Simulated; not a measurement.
The lithium ion Li2+, 1 electrons, occupied as 1s1. Method: non-relativistic Kohn-Sham, revTPSS, spin-polarised, spherical densities, point nucleus; open shells are filled with parallel spins first; meta-GGA in the generalised Kohn-Sham scheme; computed with a radial shooting solver on a logarithmic mesh with Libxc functionals.

Radial electron density D(r) = 4 pi r^2 rho(r):

r (bohr)  D(r) (e/bohr)
0.02649         0.06502
0.03083         0.08584
0.0359           0.1128
0.04179          0.1476
0.04826          0.1893
0.05618          0.2446
0.06541          0.3136
0.07614          0.3984
0.08864          0.5007
0.1032           0.6216
0.1201           0.7605
0.1399           0.9150
0.1628            1.080
0.1895            1.245
0.2207            1.399
0.2569            1.524
0.2967            1.600
0.3454            1.618
0.4021            1.560
0.4681            1.422
0.5449            1.216
0.6344           0.9630
0.7385           0.6985
0.8597           0.4579
1.001            0.2677
1.165            0.1373
1.356           0.06056
1.579           0.02235
1.838          0.006693

D(r) has 1 maximum, at r = 0.332 bohr.

Time and hardware: the run behind this took 0.1 s (wall time) on one thread (processor not recorded).
